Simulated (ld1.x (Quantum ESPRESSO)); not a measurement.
nobelium: excitation energies, all-electron against TM

nobelium (No), norm-conserving Troullier–Martins (Kleinman–Bylander form), made with ld1.x (Quantum ESPRESSO) 7.5 (LDA (PZ), fully relativistic). Core [Xe] 4f14 5d10 6s2, reference 5f14 6p6 6d0 7s2 7p0. Waves: 7s (bound): rc 2.60 bohr; 6p (bound): rc 2.50 bohr; 6d (bound, empty): rc 3.50 bohr; 5f (bound): rc 0.95 bohr. Local part: all-electron potential smoothed inside 2.40 bohr (lloc = -1). Core correction: none.

Open shells are filled in proportion to 2j + 1 (rel_dist='average').

Energies are relative to the spin-unpolarised reference configuration 5f14 6p6 6d0 7s2 7p0; without spin polarisation the order of configurations can differ from experiment. Not all tests gave a result: 2 of 7 tests not solved or not reliable. Left out of the table: 5f13 6p6 6d1 7s1 7p0 (solver errors, printed error -4555 eV); 5f14 6p5 6d0 7s2 7p0 (pseudo-atom not self-consistent, printed error -17.5 eV).

```json
{"valence configuration": "5f14 6p6 6d0 7s0 7p0", "charge": "+2", "ΔE all-electron (eV)": "20.429", "error AE − PS (meV)": "-15"}
{"valence configuration": "5f14 6p6 6d0.5 7s1.5 7p0", "charge": "0", "ΔE all-electron (eV)": "1.947", "error AE − PS (meV)": "-0.2"}
{"valence configuration": "5f14 6p6 6d0 7s1.5 7p0", "charge": "+0.5", "ΔE all-electron (eV)": "2.874", "error AE − PS (meV)": "-0.6"}
```

(1) What are ΔE and the potential's error for 5f13 6p6 6d0 7s0 7p0?

(2) What are ΔE and the potential's error for 5f14 6p6 6d0 7s1 7p0?

Levels in the configuration 5f14 6p6 6d0 7s1 7p0:

```csv
level,all-electron (eV),pseudo (eV)
5f j=5/2,-14.177,-14.116
5f j=7/2,-11.837,-11.788
6p j=1/2,-46.064,-46.034
6p j=3/2,-29.430,-29.416
7s j=1/2,-10.140,-10.146
```

Note: ghost state, extra bound levels that the all-electron valence spectrum of the same l lacks: s at -21.3 eV. A true bound ghost makes a file unfit for plane-wave use.

Answers

(1) ΔE = 49.031 eV all-electron; the error (AE − PS) is +193 meV.

(2) ΔE = 7.194 eV all-electron; the error (AE − PS) is -2.6 meV.

These tests converged, but a pseudo level misses the all-electron one widely, so the file describes the atom poorly there or has found another state: 5f13 6p6 6d0 7s0 7p0: empty 7s by 4.6 eV (a node warning on the way).

The calculation behind this took 7.6 s of wall time on one thread (processor not recorded).
